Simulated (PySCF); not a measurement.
17O chemical shifts

How the numbers were obtained: GIAO PBE0/pcSseg-1 shieldings, GFN2-xTB geometry, in PySCF 2.14.0 with density-fitted response routines (isolated molecule, fast rotation and ring inversion assumed for equivalent nuclei, single conformer, no relativistic terms).

Shieldings were converted by a linear fit to measured shifts: 17O (scatter 10.7 ppm rms, 12.2 ppm with the 3 outliers that the fit left out vs liquid water, solution or neat liquid). A few per cent of atoms miss by over 2 rms, more outside the fitted compound classes.

Task: Give the 17O shifts of `COCO[C@@H](C)C(F)F`, `FC(F)OCO[SiH]1CCC1`, `CC(=O)[C@@H]1C[C@@]1([SiH3])[S@](C)=O`, `CC[C@]1(C(F)F)CO[SiH2]O1`, `CCO[C@H](C)OC(F)F`.

Result: 
| compound | environment | δ (ppm) |
| --- | --- | --- |
| [CH3:1][O:2][CH2:3][O:4][C@@H:5]([CH3:6])[CH:7]([F:8])[F:9] | O4: ether oxygen | 35.1 |
| [CH3:1][O:2][CH2:3][O:4][C@@H:5]([CH3:6])[CH:7]([F:8])[F:9] | O2: ether oxygen | 7.9 |
| [F:1][CH:2]([F:3])[O:4][CH2:5][O:6][SiH:7]1[CH2:8][CH2:9][CH2:10]1 | O4: ether oxygen | 94.9 |
| [F:1][CH:2]([F:3])[O:4][CH2:5][O:6][SiH:7]1[CH2:8][CH2:9][CH2:10]1 | O6: oxygen bonded to C, Si | 35.0 |
| [CH3:1][C:2](=[O:3])[C@@H:4]1[CH2:5][C@@:6]1([SiH3:7])[S@:8]([CH3:9])=[O:10] | O3: ketone oxygen | 513.7 |
| [CH3:1][C:2](=[O:3])[C@@H:4]1[CH2:5][C@@:6]1([SiH3:7])[S@:8]([CH3:9])=[O:10] | O10: S=O oxygen | 0.1 |
| [CH3:1][CH2:2][C@:3]1([CH:4]([F:5])[F:6])[CH2:7][O:8][SiH2:9][O:10]1 | O10: oxygen bonded to C, Si, in a 5-membered ring | 14.0 |
| [CH3:1][CH2:2][C@:3]1([CH:4]([F:5])[F:6])[CH2:7][O:8][SiH2:9][O:10]1 | O8: oxygen bonded to C, Si, in a 5-membered ring | -17.0 |
| [CH3:1][CH2:2][O:3][C@H:4]([CH3:5])[O:6][CH:7]([F:8])[F:9] | O6: ether oxygen | 113.7 |
| [CH3:1][CH2:2][O:3][C@H:4]([CH3:5])[O:6][CH:7]([F:8])[F:9] | O3: ether oxygen | 57.7 |

Task: Order these by 17O shift, lowest first.
A. C=C[SiH2][C@H](C=O)CC
B. CC(C)C[SiH2]O/C=C/F
C. CCC1=C[SiH2]CCO1

Result: B (13.8 ppm, oxygen bonded to C, Si), C (93.8 ppm, ether oxygen), A (606.0 ppm, aldehyde oxygen).

Time and hardware: 8 timed runs behind this (PBE0/pcSseg-1 NMR shielding; inputs of 19 to 22 atoms) needed 30 s to 2.2 min of wall time each (median 66 s), on one thread of various Arm Neoverse and Intel Xeon processors (where recorded). Some hosts were shared, so the times are rough.
